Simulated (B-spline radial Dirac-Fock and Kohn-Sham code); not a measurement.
# Ionisation of each subshell: Mt

System: neutral meitnerium, 1s2 2s2 2p6 3s2 3p6 3d10 4s2 4p6 4d10 4f14 5s2 5p6 5d10 5f14 6s2 6p6 6d6 7s2 7p1 (an excited configuration); nuclear rms radius 6.0196 fm (A = 277).

These are calculated numbers from a radial atomic solver; the model is Dirac-Fock (average of configuration) total-energy differences with a finite nucleus, the Breit interaction including its frequency dependence, and self-energy and vacuum-polarisation corrections. Electron correlation is not included. Energies are counted from the vacuum level.

All terms are in eV, carry their sign (relaxation lowers the binding energy) and add up to the binding energy; ⟨r⟩ is the mean radius of the orbital in the initial state.

```csv
subshell,−ε (Koopmans),relaxation,Gaunt,retardation,self-energy,vacuum polarisation,binding energy,⟨r⟩ (bohr)
K,178810.3,-128.24,-983.45,95.14,-714.26,237.22,177316.7,0.010
L1,36074.9,-77.10,-133.50,11.31,-133.55,44.43,35786.5,0.042
L2,35025.0,-84.84,-220.59,16.64,-21.35,6.59,34721.4,0.033
L3,25722.6,-73.68,-123.00,32.56,-11.98,-1.22,25545.3,0.046
M1,9693.5,-45.95,-28.82,2.70,-31.01,10.71,9601.1,0.112
M2,9198.9,-48.21,-46.21,2.67,-7.00,2.68,9102.8,0.104
M3,6947.7,-42.13,-25.09,7.01,-3.49,-0.39,6883.6,0.127
M4,6189.7,-46.65,-19.71,2.10,1.61,-0.44,6126.6,0.108
M5,5793.9,-44.88,-14.00,2.27,0.70,-0.40,5737.6,0.115
N1,2777.5,-24.51,-7.36,0.70,-8.75,3.05,2740.7,0.241
N2,2539.2,-24.97,-11.84,0.62,-1.81,0.75,2501.9,0.237
N3,1899.0,-21.75,-5.70,1.81,-0.87,-0.15,1872.4,0.278
N4,1529.4,-22.44,-3.69,0.32,0.52,-0.15,1504.0,0.270
N5,1422.5,-21.60,-2.24,0.39,0.28,-0.14,1399.2,0.281
N6,937.2,-23.19,-0.42,-0.13,0.53,-0.12,913.9,0.261
N7,906.5,-22.74,0.25,-0.11,0.42,-0.11,884.2,0.266
O1,719.8,-12.21,-1.85,0.16,-2.47,0.87,704.3,0.482
O2,613.8,-11.97,-2.94,0.12,-0.45,0.20,598.8,0.493
O3,436.8,-10.06,-1.21,0.46,-0.18,-0.05,425.8,0.574
O4,280.7,-9.43,-0.55,0.04,0.18,-0.05,270.9,0.613
O5,254.6,-8.93,-0.21,0.06,0.12,-0.05,245.6,0.639
O6,69.99,-7.38,0.22,-0.06,0.13,-0.03,62.87,0.764
O7,64.84,-7.14,0.33,-0.06,0.11,-0.03,58.05,0.783
P1,133.0,-4.60,-0.34,0.02,-0.57,0.20,127.8,1.012
P2,94.41,-4.24,-0.52,0.01,-0.07,0.03,89.62,1.088
P3,58.14,-3.05,-0.14,0.07,0.00,-0.02,55.01,1.329
"P4,5",13.78,-1.77,0.02,0.00,0.04,-0.01,12.05,1.932
Q1,12.96,-0.74,-0.02,0.00,-0.07,0.03,12.15,2.665
"Q2,3",4.75,-0.13,-0.01,0.00,0.00,0.00,4.61,4.726
```

For the deepest level, K (1s), the Breit terms make up -0.501 % of the binding energy, QED -0.269 % and orbital relaxation -0.072 %.

Spin-orbit splittings: 2p 9176.2 eV, 3p 2219.2 eV, 3d 388.9 eV, 4p 629.6 eV, 4d 104.8 eV, 4f 29.69 eV, 5p 173.0 eV, 5d 25.33 eV.
